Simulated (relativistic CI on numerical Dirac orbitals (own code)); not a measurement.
Radial Dirac CI calculation of Db I.

Command:

```sh
python run_levels.py task.json out
```

Input:

```
atom Db  Z=105  charge=0  electrons=105
nucleus A=268  rms_radius_fm=5.9599
hamiltonian dirac-coulomb  breit=on  qed=on  c_scale=1
orbitals kli  potential=per-configuration
slater_scale 1
correlation none
mixing on
grid step=0.0125 r_max=323.6
scf mixing=0.4 start=green max_iterations=75 tolerance=2e-08 node_fill=5
configurations
  [Rn] 5f14 6d3 7s2
  [Rn] 5f14 6d2 7s2 7p
  [Rn] 5f14 6d 7s2 7p2
  [Rn] 5f14 6d3 7s 7p
  [Rn] 5f14 6d4 7s
end
```

Output:

```
SCF 1: [Rn] 5f14 6d3 7s2
 iter      energy (Ha)   residual   last orbital (Ha)
    1    -39667.569434   2.91e+00     -0.49445
    2    -39693.583994   1.22e+00     -0.23100
    3    -39696.511232   6.91e-01     -0.31167
    4    -39696.088672   1.85e-01     -0.29838
    5    -39696.189941   2.89e-02     -0.30650
    6    -39696.136018   1.69e-02     -0.30695
    7    -39696.181673   1.74e-03     -0.30746
    8    -39696.185748   3.28e-04     -0.30698
    9    -39696.184977   3.14e-05     -0.30700
   10    -39696.184942   1.01e-05     -0.30702
   11    -39696.184954   1.25e-06     -0.30703
   12    -39696.184955   4.82e-08     -0.30703
   13    -39696.184955   2.88e-08     -0.30703
   14    -39696.184955   4.81e-09     -0.30703
SCF 2: [Rn] 5f14 6d2 7s2 7p
 iter      energy (Ha)   residual   last orbital (Ha)
    1    -39668.505261   2.90e+00     -0.15777
    2    -39694.086492   1.23e+00     -0.10511
    3    -39696.342693   6.55e-01     -0.13715
    4    -39696.253300   2.11e-01     -0.12348
    5    -39696.130719   2.49e-02     -0.11485
    6    -39696.124767   8.87e-03     -0.11182
    7    -39696.186622   1.83e-02     -0.11098
    8    -39696.158022   5.76e-03     -0.11085
    9    -39696.148271   1.34e-03     -0.11067
   10    -39696.145389   3.24e-05     -0.11063
   11    -39696.145332   5.46e-06     -0.11062
   12    -39696.145331   5.07e-07     -0.11062
   13    -39696.145333   4.10e-07     -0.11062
   14    -39696.145332   4.43e-08     -0.11062
      ... 29 steps not shown
SCF 5: [Rn] 5f14 6d4 7s
 iter      energy (Ha)   residual   last orbital (Ha)
    1    -39666.736097   2.92e+00     -0.49445
    2    -39692.814007   1.20e+00     -0.21895
    3    -39696.454819   7.33e-01     -0.34266
    4    -39696.072742   2.59e-01     -0.30543
    5    -39696.093587   3.23e-02     -0.30243
    6    -39696.012877   1.29e-02     -0.30398
    7    -39696.070874   1.86e-03     -0.30394
    8    -39696.067559   2.14e-03     -0.30228
    9    -39696.073104   1.11e-03     -0.30270
   10    -39696.071344   4.37e-05     -0.30252
   11    -39696.071347   1.52e-05     -0.30254
   12    -39696.071336   7.83e-07     -0.30254
   13    -39696.071334   6.16e-08     -0.30254
   14    -39696.071334   3.84e-09     -0.30254
orbital energies (Ha): 5f5/2 -0.7684  5f7/2 -0.6595  6s -2.9728  6p1/2 -1.9461  6p3/2 -1.1568  6d3/2 -0.1801  6d5/2 -0.1505  7s -0.3070
configuration averages (Ha): Dirac-Coulomb, Breit, QED
  6d3 7s2                     -39696.184955   61.212904   44.317052
  6d2 7s2 7p                  -39696.145332   61.213291   44.317365
  6d 7s2 7p2                  -39696.037385   61.213678   44.317730
  6d3 7s 7p                   -39696.047131   61.212678   44.316299
  6d4 7s                      -39696.071334   61.212336   44.316098
levels: no., configuration, term, J, E (cm-1), weight
   1 6d2 7s2 7p             4G*  5/2              0.0  0.47
   2 6d3 7s2                4F   3/2           1752.7  0.49
   3 6d3 7s 7p              6G*  3/2           5038.0  0.31
   4 6d2 7s2 7p             4D*  1/2           8797.9  0.33
   5 6d2 7s2 7p             2D*  3/2          11108.2  0.29
   6 6d3 7s2                4F   5/2          11297.8  0.78
   7 6d2 7s2 7p             4P*  1/2          11360.1  0.26
   8 6d2 7s2 7p             4G*  5/2          11685.0  0.27
   9 6d3 7s 7p              6G*  3/2          11837.7  0.30
  10 6d3 7s2                4P   1/2          12067.6  0.42
  11 6d3 7s 7p              6G*  5/2          12139.9  0.56
  12 6d2 7s2 7p             4G*  7/2          12571.2  0.60
  13 6d3 7s2                4P   3/2          12886.2  0.38
  14 6d3 7s2                4F   7/2          15271.3  0.44
lowest total energy -39590.794420 Ha
end: converged
```

Against the reference input this run has: node fill of the KLI weights 5. The reference run ends at -39591.962061 Ha with Breit and QED terms. The iteration limit was 75 against 150. This setting is bad on purpose; its numbers may not be properties of the ion.

With so few configurations and no correlation the model can put configurations in the wrong order; the tabulated ground configuration is [Rn] 5f14 6d3 7s2. Terms and fine structure of an open d or f shell near neutrality can be off by tens of per cent either way.
